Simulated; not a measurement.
Geometry optimisation, DFT PBE, scalar-relativistic, plane waves, PAW.

Input:

```yaml
accuracy: low
crystal:
  lattice:
    - [7.67918, 0.0, 0.0]
    - [0.0, 7.67918, 0.0]
    - [0.0, 0.0, 19.219735]
  atoms:
    - { symbol: H, position: [0.409392, 0.0, 0.0520299] }
    - { symbol: H, position: [0.090608, 0.0, 0.0520299] }
    - { symbol: H, position: [0.909392, 0.0, 0.0520299] }
    - { symbol: H, position: [0.590608, 0.0, 0.0520299] }
    - { symbol: H, position: [0.409392, 0.5, 0.0520299] }
    - { symbol: H, position: [0.090608, 0.5, 0.0520299] }
    - { symbol: H, position: [0.909392, 0.5, 0.0520299] }
    - { symbol: H, position: [0.590608, 0.5, 0.0520299] }
    - { symbol: Si, position: [0.25, 0.0, 0.0970617] }
    - { symbol: Si, position: [0.75, 0.0, 0.0970617] }
    - { symbol: Si, position: [0.25, 0.5, 0.0970617] }
    - { symbol: Si, position: [0.75, 0.5, 0.0970617] }
    - { symbol: Si, position: [0.25, 0.25, 0.1676922] }
    - { symbol: Si, position: [0.75, 0.25, 0.1676922] }
    - { symbol: Si, position: [0.25, 0.75, 0.1676922] }
    - { symbol: Si, position: [0.75, 0.75, 0.1676922] }
    - { symbol: Si, position: [0.0, 0.25, 0.2383227] }
    - { symbol: Si, position: [0.5, 0.25, 0.2383227] }
    - { symbol: Si, position: [0.0, 0.75, 0.2383227] }
    - { symbol: Si, position: [0.5, 0.75, 0.2383227] }
    - { symbol: Si, position: [0.0, 0.0, 0.3089533] }
    - { symbol: Si, position: [0.5, 0.0, 0.3089533] }
    - { symbol: Si, position: [0.0, 0.5, 0.3089533] }
    - { symbol: Si, position: [0.5, 0.5, 0.3089533] }
    - { symbol: Si, position: [0.25, 0.0969069, 0.3743808] }
    - { symbol: Si, position: [0.75, 0.0969069, 0.3743808] }
    - { symbol: Si, position: [0.25, 0.4030931, 0.3743808] }
    - { symbol: Si, position: [0.75, 0.4030931, 0.3743808] }
    - { symbol: Cl, position: [0.75, -0.0012422, 0.4797015] }
    - { symbol: Cl, position: [0.25, 0.5012422, 0.4797015] }
    - { symbol: Cl, position: [0.75, 0.5012422, 0.4797015] }
basis:
  ecutwfc: 420.0
kpoints:
  mp_grid: { grid: [1, 1, 1] }
hamiltonian:
  xc: pbe
  pseudopotentials: { kind: paw, paw: { folder: soft_1 } }
scf:
  occupations: { method: fermi_dirac, width: 0.05 }
  lower_state_search: "off"
relax:
  f_tol: 0.08
  max_steps: 25
  adjacent_minimum: "off"
  constraints: [{ sites: [0, 1, 2, 3, 4, 5, 6, 7, 8, 9, 10, 11] }]
```

Command:

```bash
$ dft run input.yaml --threads 1 --pin off --max-ram 3072MiB --backend cpu --events-out ev --progress --plain --runs-dir out
```

Q: Where does it end, and by what steps?

A: The run converged. The threshold is loose, so the end isn't yet a minimum. The force dipped under the threshold on the way, but the program's further checks kept it going. Limits of this set-up: coarse k mesh, thin slab, slab without dipole correction, odd electron count without spin, low accuracy level. After 9 steps the energy has fallen by 0.804 eV; Si25 moved furthest, 0.88 Å.

```tsv
step	energy less start (eV)	largest force component (eV/Å)	accepted
0	0.0000	1.751	yes
1	-0.6835	0.404	yes
2	-0.7380	0.213	yes
3	-0.7589	0.183	yes
4	-0.7765	0.136	yes
5	-0.7939	0.120	yes
6	-0.7928	0.269	no
7	-0.8017	0.070	yes
8	-0.8037	0.091	yes
9	-0.8040	0.061	yes
```

```xyz
31
Lattice="7.6792 0.0000 0.0000 0.0000 7.6792 0.0000 0.0000 0.0000 19.2197" Properties=species:S:1:pos:R:3
H 3.144 0.000 1.000
H 0.696 0.000 1.000
H 6.983 0.000 1.000
H 4.535 0.000 1.000
H 3.144 3.840 1.000
H 0.696 3.840 1.000
H 6.983 3.840 1.000
H 4.535 3.840 1.000
Si 1.920 0.000 1.865
Si 5.759 0.000 1.865
Si 1.920 3.840 1.865
Si 5.759 3.840 1.865
Si 1.920 1.916 3.165
Si 5.759 1.921 3.132
Si 1.920 5.770 3.247
Si 5.759 5.752 3.214
Si -0.010 1.931 4.405
Si 3.850 1.931 4.405
Si -0.020 5.756 4.585
Si 3.860 5.756 4.585
Si -0.087 0.043 5.836
Si 3.927 0.043 5.836
Si -0.029 3.787 5.834
Si 3.869 3.787 5.834
Si 1.920 0.882 6.325
Si 5.759 0.769 7.084
Si 1.920 3.151 6.903
Si 5.759 3.197 7.037
Cl 5.759 0.089 9.044
Cl 1.920 3.345 8.981
Cl 5.759 3.961 8.968
```

The run took 83 s on 1 thread of Arm Neoverse V2, with other jobs on the host, peak memory 0.76 GiB.
